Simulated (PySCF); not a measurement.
Compound: Al(NH2tBu)F3, C4H11AlF3N.
Cartesian coordinates in Å at the PBE0-D3(BJ)/def2-SVP level; atoms count from 1:
```
atom  x, y, z in Å
Al1    0.951    0.079   -2.307
N2     1.033   -0.041   -0.315
C3    -0.203   -0.020    0.534
C4     0.215   -0.054    2.001
C5    -0.965    1.263    0.221
C6    -1.030   -1.250    0.179
H7     1.568   -0.890   -0.109
H8     1.648    0.727   -0.029
H9     0.791   -0.965    2.234
H10   -0.670   -0.044    2.653
H11    0.832    0.821    2.264
H12   -0.356    2.153    0.449
H13   -1.243    1.319   -0.840
H14   -1.877    1.311    0.832
H15   -1.281   -1.265   -0.890
H16   -0.479   -2.177    0.408
H17   -1.958   -1.258    0.768
F18    2.585   -0.122   -2.598
F19    0.343    1.613   -2.581
F20   -0.039   -1.185   -2.776
```

The calculation used PySCF 2.14.0, PBE0-D3(BJ)/def2-SVP geometry optimisation, gas phase.

Which atoms are bound to Al1, and at what distances?

4 atoms: F18 1.671 Å, F19 1.672 Å, F20 1.673 Å, N2 1.998 Å. The nearest atom not counted as bound is H8, at 2.47 Å.

List the angles at Al1.

| angle | degrees | distance of the outer atoms (Å) |
| --- | --- | --- |
| F18–Al1–F20 | 116.0 | 2.84 |
| F18–Al1–F19 | 116.0 | 2.83 |
| F19–Al1–F20 | 115.6 | 2.83 |
| N2–Al1–F20 | 105.0 | 2.92 |
| N2–Al1–F19 | 103.5 | 2.89 |
| N2–Al1–F18 | 97.3 | 2.76 |

What is the shape at Al1?

Distorted tetrahedral: angles from 97.3° to 116.0°; τ4 = (360° − α − β)/141° = 0.91 with α and β the two widest (0 for a square, 1 for a tetrahedron).

What are the other bond lengths?

N2–C3 1.500 Å; C3–C4, C3–C5, C3–C6 1.525 Å. (A selection.)

Give some angles away from the centre.

Al1–N2–C3 122.0°, N2–C3–C4 108.5°, N2–C3–C5 107.9°, C4–C3–C5 110.7°.

Point group: near Cs, missed by 0.35 Å at most; the miss may be what the optimiser left on a soft mode. Charge 0, singlet. Stationary, but not proved a minimum.

Hardware: 2 threads of an AMD EPYC 7B13, shared host. Cost: 2.0 min wall, 5.1 min CPU, 0.89 GiB resident at most. This is the geometry optimisation.
